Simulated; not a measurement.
Program: an electronic-structure code. Geometries: PBE0-D4/def2-TZVP. ΔE: electronic, gas phase. CCSD(T)/CBS is the MP2 limit (def2-TZVPP, def2-QZVPP) plus CCSD(T) − MP2 in def2-TZVPP, frozen cores. For Ge outer-core shells are correlated without core-valence functions, which leaves a few kJ/mol of doubt a bond. Scalar relativity is left out up to krypton. Each species was taken in one conformer, which may not be the lowest.

`Cl[SiH2][SiH2][GeH3]` + `CN[SiH2]O` → `O[SiH2][SiH2][GeH3]` + `CN[SiH2]Cl`  (redistribution)

| species | MP2/def2-TZVPP energy (Eh) |
| --- | --- |
| `Cl[SiH2][SiH2][GeH3]` | -3117.59268 |
| `CN[SiH2]O` | -461.10372 |
| `O[SiH2][SiH2][GeH3]` | -2733.60811 |
| `CN[SiH2]Cl` | -845.08587 |

Problem. Work out ΔE.

Solution. ΔE = (-2733.60811) + (-845.08587) − (-3117.59268) − (-461.10372) = 0.00242 Eh = +1.5 kcal/mol. CCSD(T)/CBS gives +1.5 kcal/mol.

Largest T1 diagnostic among the species: 0.012.

In def2-TZVPP, CCSD(T) changes the Hartree–Fock value by +0.8 kcal/mol (the triples alone add +0.1 kcal/mol) and MP2 changes it by +0.8 kcal/mol.

Wall-clock times of runs on species here (10 to 12 atoms): PBE0-D4/def2-TZVPP single point (4 runs), 2.9 to 4.1 s each; CCSD(T)/def2-TZVPP single point (4 runs), 95 s to 5.7 min each. They ran on 2 to 4 threads of Arm Neoverse V2 (where recorded). Some hosts were shared, and the program was a development build.
